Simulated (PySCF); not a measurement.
## Assigning NMR signals

Atom-mapped SMILES (the numbers label the heavy atoms): `[SiH3:1][SiH2:2][NH:3][c:4]1[cH:5][cH:6][cH:7][cH:8][cH:9]1`. Each H is labelled by its parent atom.

Theoretical values (PySCF 2.14.0 with density-fitted response routines): coordinates at the GFN2-xTB level, shieldings: GIAO PBE0/pcSseg-1. Equivalent nuclei averaged, single conformer, no solvent, no relativistic terms.

Scale: TMS for ¹³C, ¹H (reference shieldings calculated alike).

(1) Assign these signals to the numbered atoms. ¹³C{¹H} NMR (computed): δ 151.9, 135.1, 122.5, 118.5.

(2) Assign these signals to the numbered atoms. ¹H NMR (500 MHz, computed): δ 7.48 (m, 2H), 6.98 (t, 1H), 6.77 (d, 2H), 5.18 (q, 2H), 3.50 (t, 3H), 3.05 (br s, 1H).

Answers

(1) 
| δ (ppm) | atoms | environment | reason |
| --- | --- | --- | --- |
| 151.9 | C4 | aromatic carbon bearing nitrogen | σ withdrawal by the attached heteroatom moves it downfield of the ring CH carbons |
| 135.1 | C6/C8 | aromatic CH | the aromatic region |
| 122.5 | C7 | aromatic CH | – |
| 118.5 | C5/C9 | aromatic CH | π donation from the O or N substituent raises the electron density at positions ortho and para to it |

(2) 
| δ (ppm) | atoms | environment | reason |
| --- | --- | --- | --- |
| 7.48 | H(C6)/H(C8) | hydrogen on an aromatic CH | the ring current deshields protons in the ring plane |
| 6.98 | H(C7) | hydrogen on an aromatic CH | – |
| 6.77 | H(C5)/H(C9) | hydrogen on an aromatic CH | – |
| 5.18 | H(Si2) | hydrogen on a silicon bonded to N, Si | – |
| 3.50 | H(Si1) | hydrogen on a silicon bonded to Si | – |
| 3.05 | H(N3) | hydrogen on an aniline-type nitrogen | labile proton, position sensitive to the medium |

OH/NH shifts are gas-phase values; hydrogen bonding in solution moves them, usually downfield. Shifts are as computed. Against solution values, carbons near 30 ppm lie about +3 ppm off and those near 130 ppm about +5 ppm. Of 1211 compounds with measured shifts, 218 miss one by over three times the rms of a fit or turn the order of signals round; such compounds aren't used in these exercises. No couplings were computed; multiplicities are counted from neighbouring protons, with m where these are inequivalent, close in shift, in a saturated or five-membered ring or joined by F or P, and br s for small geminal =CH2 splittings.

Run time: the PBE0/pcSseg-1 NMR shielding run behind this (20 atoms in its input) needed 37 s on one thread (processor not recorded).
